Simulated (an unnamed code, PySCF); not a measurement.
C4H5, SMILES C=[C]C=C (connectivity only; charge and spin as stated), charge +1, multiplicity 1. Atoms are numbered in the order given.

```xyz
9

C     -0.1766     1.8473     0.0000
C      0.1643     0.6106     0.0000
C      0.5458    -0.7110     0.0000
C     -0.4212    -1.6878     0.0000
H     -0.3267     2.3953     0.9448
H     -0.3267     2.3953    -0.9448
H      1.6136    -0.9623     0.0000
H     -1.4870    -1.4339     0.0000
H     -0.1466    -2.7491     0.0000
```
Charge +1, spin multiplicity 1.

Geometry optimised at B3LYP-D3(BJ)/def2-SVP. The spin state was assumed, not searched. The isomer is the one that the SMILES or the coordinates give; other isomers of the formula were not compared. The values are those of a single conformer.

Vertical ionisation energy (IE) and electron affinity (EA) in eV. Rows of orbital energies are one-electron estimates. Where ΔSCF, EOM or ADC give a negative EA the extra electron is unbound and the value depends on the basis.

```csv
level,IE,EA
"−ε(HOMO), −ε(LUMO), ωB97X/def2-TZVPD (PySCF)",16.95,7.26
"−ε(HOMO), −ε(LUMO), PBE/def2-TZVPD (PySCF)",13.24,10.49
"ΔSCF, PBE0/def2-SVPD (unnamed code), final states of multiplicity 2 and 2",16.84,7.53
"ΔSCF, PBE/def2-SVPD (unnamed code), final states of multiplicity 2 and 2",16.85,7.42
```

Task: What vertical singlet–triplet gap does ΔSCF give with PBE0/def2-SVPD (unnamed code) and with PBE/def2-SVPD (unnamed code)? (Estimate from the structure and the level; the computed values follow.)

Result: 2.59 and 2.74 eV (triplet above singlet where positive).
